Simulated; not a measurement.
The numbers below are computed, except where a source is named.
The thorium ion Th3+, configuration [Rn] 5f1. Level of theory: Dirac Kohn-Sham, BLYP, spin-unpolarised, spherical densities, finite nucleus; open shells fill j = l - 1/2 first; Fermi nuclear charge, rms radius 5.7848 fm (a radial shooting solver on a logarithmic mesh with Libxc functionals).

Unscreened Slater integrals over Kohn-Sham orbitals (eV). Large and small components are both included. Empty in this configuration: 5f7/2.

integral          value
F0(5f5/2,5f5/2)  15.756
F2(5f5/2,5f5/2)  7.6997
F4(5f5/2,5f5/2)  4.9537
F0(5f5/2,6p3/2)  13.686
F2(5f5/2,6p3/2)  6.4237
G2(5f5/2,6p3/2)  4.7587
G4(5f5/2,6p3/2)  3.4376
F0(5f5/2,6p1/2)  14.743
G2(5f5/2,6p1/2)  5.8148
F0(5f5/2,6s1/2)  15.688
G3(5f5/2,6s1/2)  5.4159
F0(5f5/2,5f7/2)  15.569
F2(5f5/2,5f7/2)  7.6010
F4(5f5/2,5f7/2)  4.8873
G2(5f5/2,5f7/2)  7.5948
G4(5f5/2,5f7/2)  4.8841
G6(5f5/2,5f7/2)  3.5555
F0(6p3/2,6p3/2)  12.630
F2(6p3/2,6p3/2)  6.9352
F0(6p3/2,6p1/2)  13.315
G2(6p3/2,6p1/2)  6.9534
F0(6p3/2,6s1/2)  13.873
G1(6p3/2,6s1/2)  8.3201
F0(6p3/2,5f7/2)  13.576
F2(6p3/2,5f7/2)  6.4335
G2(6p3/2,5f7/2)  4.8556
G4(6p3/2,5f7/2)  3.4934
F0(6p1/2,6p1/2)  14.184
F0(6p1/2,6s1/2)  14.913
G1(6p1/2,6s1/2)  10.231
F0(6p1/2,5f7/2)  14.603
G4(6p1/2,5f7/2)  4.1557
F0(6s1/2,6s1/2)  15.808
F0(6s1/2,5f7/2)  15.518
G3(6s1/2,5f7/2)  5.4162
F0(5f7/2,5f7/2)  15.388
F2(5f7/2,5f7/2)  7.5101
F4(5f7/2,5f7/2)  4.8271
F6(5f7/2,5f7/2)  3.5131

Timing: the run behind this took 0.21 s of wall time on one thread (processor not recorded).
